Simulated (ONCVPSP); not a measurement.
## Pseudopotential generation for Fr (Z = 87): ONCV, PBE, scalar-relativistic.

```
Element                 : Fr
Generator               : ONCVPSP 4.0.1
Type                    : optimised norm-conserving Vanderbilt (ONCV)
Functional              : PBE
Relativity              : scalar-relativistic
Frozen core             : [Xe] 4f14 5d10
Valence charge          : 9
Reference configuration : 6s2 6p6 7s1
Partial waves           : 6s+7s: rc 3.20 bohr, ncon 4, nbas 7, qcut 4.4 1/bohr, 2 projectors; 6p: rc 3.40 bohr, ncon 4, nbas 9, qcut 4.9 1/bohr, 2 projectors, debl 0.6 Ha; d scattering state at 0.45 Ha: rc 3.55 bohr, ncon 3, nbas 7, qcut 2.6 1/bohr, 2 projectors, debl 1.8 Ha; f scattering state at 0.37 Ha: rc 2.70 bohr, ncon 4, nbas 8, qcut 4.3 1/bohr, 1 projector
Local potential         : polynomial inside 2.60 bohr (lpopt 4, dvloc0 2 Ha)
Core correction         : none
```

In the d channel the program set the typed energies aside and used 0.050, 1.850 Ha.

Calculated quality:

* Cutoffs needed: 5.0 Ha and 6.5 Ha (the cutoffs (Ha) at which the residual kinetic energy of the hardest occupied pseudo-wave falls to 1 and 0.1 mHa per electron) The cutoffs count occupied waves only; projector 1 of the f channel, the hardest unoccupied one, needs 23 Ha at the loose tolerance.
* Ghost test: no bound ghost flagged; no localised positive-energy state flagged
* Largest excitation error: -32 meV (all-electron minus pseudo) for 6s2 6p5 7s1, out of 4 test configurations

Generation and tests took about 8.6 s on one core of a shared server CPU.
